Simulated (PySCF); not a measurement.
Mean harmonic wavenumber (cm⁻¹) of eight silicon and germanium compounds: PBE-D3(BJ) beside r2SCAN-D4, computed with PySCF for isolated molecules in the bases named; differences from unrounded values. The eight are the first of their class met in an unordered collection, after screening for sound electronic states; none was chosen by its value. Each level has its own optimised geometry.

```
molecule                                                 basis  r2SCAN-D4  PBE-D3(BJ)  difference
----------------------------------------------------  --------  ---------  ----------  ----------
C4H9NSi, SMILES [Si@@H](C)(C=C=C)N                    def2-SVP       1320        1288         -32
Si(F)(OH)2(OMe) (CH5FO3Si), SMILES CO[Si](O)(O)F      def2-SVP       1201        1169         -32
B(Cl)(OMe)(SiH3) (CH6BClOSi), SMILES COB([SiH3])Cl    def2-SVP       1178        1145         -33
ClH6NOSi2, SMILES [Si@H](N[SiH3])(Cl)O                def2-SVP       1085        1054         -31
C2H5ClSi2, SMILES ClC1=C[SiH2][SiH2]1                 def2-SVP       1033        1006         -28
Si(F)2(Cl)(Et) (C₂H₅ClF₂Si), SMILES Cl[Si](F)(CC)F    def2-SVP       1196        1166         -30
Si(F)2(NHMe)(OH) (CH5F2NOSi), SMILES [Si](F)(NC)(O)F  def2-SVP       1226        1194         -32
C₃H₇NSi₂, SMILES [SiH2]1[SiH2]C(=C)N=C1               def2-SVP       1155        1124         -31
```

PBE-D3(BJ) lies below r2SCAN-D4 in 8 and above it in 0 of the eight; the mean signed difference is -31 and the largest -33 cm⁻¹.
